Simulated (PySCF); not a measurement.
# Distorted geometries of Ce(CN)4

Ce(CN)4 (singlet). PySCF 2.14.0, RKS r2SCAN, Ce lcecp-2-SVP with ECP46, C def2-SVP, N def2-SVP; non-relativistic Hamiltonian with scalar-relativistic core potentials where named; density fitting; no spin-orbit coupling. Relaxed geometry:

```xyz
9

Ce    0.0000    0.0000    0.0000
C     1.3542    1.3542    1.3542
N     2.0312    2.0312    2.0312
C    -1.3542   -1.3542    1.3542
N    -2.0312   -2.0312    2.0312
C     1.3542   -1.3542   -1.3542
N     2.0312   -2.0312   -2.0312
C    -1.3542    1.3542   -1.3542
N    -2.0312    2.0312   -2.0312
```

Order these distorted geometries by energy above the relaxed one, lowest first.
A.
```xyz
9

Ce    0.0387   -0.0628   -0.0398
C     1.3533    1.3651    1.3635
N     2.0501    2.0929    2.1123
C    -1.2906   -1.3353    1.2876
N    -2.0719   -2.0557    2.0228
C     1.3621   -1.2847   -1.3614
N     1.9838   -2.0751   -2.0404
C    -1.3955    1.3696   -1.3499
N    -2.0300    1.9861   -1.9945
```
B.
```xyz
9

Ce    0.0079   -0.0186    0.0036
C     1.2657    1.4176    1.4334
N     2.1408    2.0254    1.9580
C    -1.4104   -1.4121    1.2412
N    -2.0424   -2.1297    2.0257
C     1.3684   -1.4051   -1.3309
N     2.0149   -2.1080   -2.0107
C    -1.3575    1.4216   -1.3146
N    -1.9874    2.2090   -2.0057
```
C.
```xyz
9

Ce   -0.0021   -0.0258   -0.0155
C     1.3869    1.3338    1.2963
N     2.0230    2.0482    2.0412
C    -1.3705   -1.3429    1.3691
N    -2.0440   -2.0706    2.0777
C     1.3332   -1.3519   -1.3543
N     2.0312   -2.0347   -2.0306
C    -1.3165    1.3762   -1.3816
N    -2.0413    2.0678   -2.0023
```

C (0.22 eV), B (0.40 eV), A (1.64 eV).

Which forces (eV/Å) act in the one that lies 0.40 eV up?


```
Ce  -0.18  0.54  0.01
C    1.11  0.39  0.33
N   -1.26 -0.77 -0.65
C   -2.94 -3.40  3.84
N    3.01  3.44 -3.81
C   -0.06  0.16  0.08
N    0.02 -0.03 -0.01
C   -2.17  2.81 -2.55
N    2.48 -3.14  2.76
```
Forces carry noise of the integration grid, about 0.01 to 0.03 eV/Å.

No frequency check is given that shows the relaxed geometry to be a minimum.

Cost: 4 timed runs behind this (inputs of 9 atoms) took 26 to 90 s of wall time each, on 4 threads of AMD EPYC (Zen 3). The hosts were shared with other jobs, which can slow a run.
